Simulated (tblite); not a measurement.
Compound: C5H14N2Si.
Z-matrix (Å and degrees, GFN2-xTB geometry), rows numbered from 1:
```
C 
N   1  1.4338
C   2  1.4442  1  115.10
C   3  1.5262  2  107.03  1  -179.82
N   4  1.4428  3  107.05  2   -31.77
C   5  1.4318  4  115.89  3   179.82
Si  5  1.7175  4  112.67  3    19.91
C   7  1.8968  2  110.36  1    74.21
H   1  1.0984  2  112.17  3   -59.54
H   1  1.0941  2  110.19  3    60.88
H   1  1.0869  2  108.93  3  -179.72
H   3  1.1006  2  110.75  1    60.11
H   3  1.0958  2  110.00  1   -59.05
H   4  1.0969  3  110.96  2  -151.98
H   4  1.1004  3  110.36  2    88.69
H   6  1.0866  5  108.93  4  -179.31
H   6  1.0954  5  110.48  4    61.32
H   6  1.0982  5  112.05  4   -59.11
H   7  1.4790  2  117.32  1   -51.80
H   8  1.0847  7  111.07  2   -72.52
H   8  1.0859  7  112.51  2    48.50
H   8  1.0849  7  110.05  2   168.90
```

Computed with GFN2-xTB (tblite): harmonic, unscaled wavenumbers at the GFN2-xTB geometry, gas phase. This tight-binding method is rough: wavenumbers can miss measured ones by several per cent, in bad cases by 10 to 20. Modes of hydrogen on silicon can be 10 to 20 % off. One conformer, not necessarily the lowest.

Harmonic wavenumbers (cm⁻¹): 67.4, 96.9, 102.2, 122.3, 156.4, 166.7, 200.0, 226.8, 250.1, 273.9, 345.5, 383.3, 573.0, 622.6, 641.2, 701.0, 707.7, 789.1, 830.5, 847.4, 876.5, 991.1, 1043.5, 1075.2, 1089.3, 1108.7, 1121.4, 1176.0, 1179.9, 1224.1, 1235.8, 1263.4, 1270.5, 1337.7, 1362.8, 1373.3, 1418.3, 1419.4, 1482.6, 1484.7, 1486.5, 1494.8, 1497.4, 1504.5, 1508.5, 1510.0, 2126.6, 2829.4, 2844.9, 2871.6, 2872.3, 2902.4, 2917.7, 2927.3, 2943.4, 3033.8, 3037.7, 3039.0, 3051.6, 3056.1.

A = 2258, B = 1626, C = 1046 MHz; mass 130.093 u (most abundant isotopes); point group C1, symmetry number 1.

Problem. Zero-point energy?

Solution. ½Σν̃ = 41047 cm⁻¹ = 491.03 kJ/mol.

Problem. Entropy at 298.15 K, 1 bar (ideal gas, RRHO, classical rotation)?

Solution. Translation 169.57, rotation 120.57, vibration 135.17: S = 425.3 J/(mol K).

Problem. And Cp and H(298.15 K) − H(0)?

Solution. Cp = 171.35 J/(mol K), of which vibrations give 138.09 (their classical limit is 60 R = 498.9); H(298.15 K) − H(0) = 31.51 kJ/mol without the zero-point energy, 21.60 from vibrations.

Problem. How do the functions run with temperature in this model?

Solution. 
| T (K) | S (J/(mol K)) | Cp (J/(mol K)) | H − H(0) (kJ/mol) | G − H(0) (kJ/mol) | ln q(vib) |
| --- | --- | --- | --- | --- | --- |
| 50 | 241.0 | 56.9 | 2.04 | -10.01 | 0.33 |
| 100 | 291.0 | 88.9 | 5.74 | -23.36 | 1.57 |
| 373.15 | 467.4 | 204.9 | 45.62 | -128.78 | 9.71 |
| 500 | 534.9 | 257.6 | 75.04 | -192.39 | 13.32 |
| 750 | 655.2 | 336.1 | 149.91 | -341.51 | 20.18 |
| 1000 | 759.7 | 389.1 | 240.99 | -518.67 | 26.65 |

q(vib) and H(0) count from the zero-point level.

Problem. Which modes carry the vibrational entropy at 298.15 K?

Solution. 67.4 cm⁻¹: 17.69; 96.9 cm⁻¹: 14.71; 102.2 cm⁻¹: 14.28; 122.3 cm⁻¹: 12.82; 156.4 cm⁻¹: 10.85; 166.7 cm⁻¹: 10.34 J/(mol K); the other 54 give 54.48 together.

Problem. Blend soft modes into free rotors: weight 1/[1 + (100 cm⁻¹/ν̃)⁴] for the oscillator and the rest for a rotor with moment μB/(μ + B), μ = h/(8π²ν), B = 10⁻⁴⁴ kg m². What vibrational entropy results?

Solution. 128.61 J/(mol K) in place of 135.17, which changes −T·S at 298.15 K by +1.95 kJ/mol.

Problem. What must be added to the electronic energy to get the Gibbs energy at 298.15 K and 1 bar?

Solution. ZPE + [H(298.15 K) − H(0)] − T·S = 491.03 + 31.51 − 126.80 = 395.74 kJ/mol.

Hindered rotation and anharmonicity are outside this model. Other conformers, if any are populated, would add a mixing term that is left out. The structure is chiral; the term R ln 2 for an equal mix with its mirror image is left out.

Hardware: Arm Neoverse N1, one thread (shared host). Cost: 1.6 s. This covers the Hessian and the dipole derivatives.
